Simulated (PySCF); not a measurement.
Isomers of C4H9NO2. Computed with PBE0-D3(BJ)/def2-SVP geometry optimisation, gas phase in PySCF. Energies are electronic, without zero-point or thermal terms, for one conformer each. No frequencies were run at this level. Point groups hold within 0.08 Å.

Problem. Order them by energy at this level, lowest first, and give relative energies in kcal/mol.
A. `[CH3:1][CH2:2][O:3][CH2:4][C:5]([NH2:6])=[O:7]` with C1–C2–O3–C4 -179°, C2–O3–C4–C5 180°, O3–C4–C5–N6 0°, C4–C5–N6–H 0° and 180°
B. `[CH3:1][NH:2][C:3](=[O:4])[CH2:5][O:6][CH3:7]` with C1–N2–C3–O4 0°, N2–C3–C5–O6 -18°, C3–C5–O6–C7 -82°

Solution. A (0.0), B (6.6).

```tsv
SMILES	E (Eh)	E rel (kcal/mol)	dipole (D)	point group	A, B, C (MHz)
CCOCC(N)=O	-362.38575	0.0	3.78	Cs	7706, 1230, 1082
CNC(=O)COC	-362.37516	6.6	3.10	C1	4288, 1798, 1434
```

Of two timed runs behind this (PBE0-D3(BJ)/def2-SVP geometry optimisation; inputs of 16 atoms), the shorter took 38 s of wall time and the longer 56 s, on one thread (processor not recorded).
